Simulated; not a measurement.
Reactions of `C=CC[SiH2]F`.

Program: an electronic-structure code. Geometries: PBE0-D4/def2-TZVP. ΔE: electronic, gas phase. CBS: MP2 limit from def2 TZ/QZ plus the TZ coupled-cluster correction, frozen cores. This one scheme is used for every species. Functionals use def2-TZVPP. For Se outer-core shells are correlated without core-valence functions, which leaves a few kJ/mol of doubt a bond. Scalar relativity is left out up to krypton. Each species was taken in one conformer, which may not be the lowest.

| reaction | CCSD(T)/CBS(def2) (kJ/mol) |
| --- | --- |
| `C=CC[SiH2]F` + `BN` → `BNCC=C` + `F[SiH3]` | 69 |
| `C=CC[SiH2]F` + `BC(=C)O` → `BC(=C)O[SiH2]F` + propene | -96 |
| `C=CC[SiH2]F` + `CC([SiH3])CO` → `CC([SiH3])[SiH2]F` + `C=CCCO` | -6 |
| `C=CC[SiH2]F` + `N[SiH2][SiH3]` → `F[SiH2]N[SiH2][SiH3]` + propene | ? |
| `C=CC[SiH2]F` → `FC[SiH]1CC1` | 256 |
| `C=CC[SiH2]F` + `B[SeH]` → `B[Se][SiH2]F` + propene | -57 |
| `C=CC[SiH2]F` + `[SiH3][C@@H]1N[Si@H]1Cl` → `C=CC[SiH](F)Cl` + `[SiH3]C1N[SiH2]1` | -12 |
| `C=CC[SiH2]F` + `[OH][AlH][CH2]O[SiH3]` → `[OH][AlH][CH2]O[SiH2]F` + `C=CC[SiH3]` | ? |
| `C=CC[SiH2]F` + `OCF` → `C=CCOCF` + `F[SiH3]` | ? |
| `C=CC[SiH2]F` + `[SiH3]S` → `F[SiH2]S[SiH3]` + propene | -69 |

Problem. Fill in the missing values. (Best estimate.)

Solution. The program gave: `C=CC[SiH2]F` + `N[SiH2][SiH3]` → `F[SiH2]N[SiH2][SiH3]` + propene: -79.7 kJ/mol; `C=CC[SiH2]F` + `[OH][AlH][CH2]O[SiH3]` → `[OH][AlH][CH2]O[SiH2]F` + `C=CC[SiH3]`: -12.8 kJ/mol; `C=CC[SiH2]F` + `OCF` → `C=CCOCF` + `F[SiH3]`: +82.6 kJ/mol.

Largest T1 diagnostic: 0.013, for `[SiH3]C1N[SiH2]1`.

Wall times of runs on species here (5 to 15 atoms): PBE0-D4/def2-TZVPP single point (25 runs), 0.55 to 15 s each on 2 to 4 threads, plus one NVIDIA H100 GPU for 2 of the runs; CCSD(T)/def2-TZVPP single point (25 runs), 1.4 s to 17 min each on 2 to 4 threads, plus one NVIDIA H100 GPU for 5 of the runs. They ran on various AMD EPYC, Arm Neoverse and Intel Xeon processors (where recorded). Some hosts and some GPUs were shared with other jobs. The program was a development build.
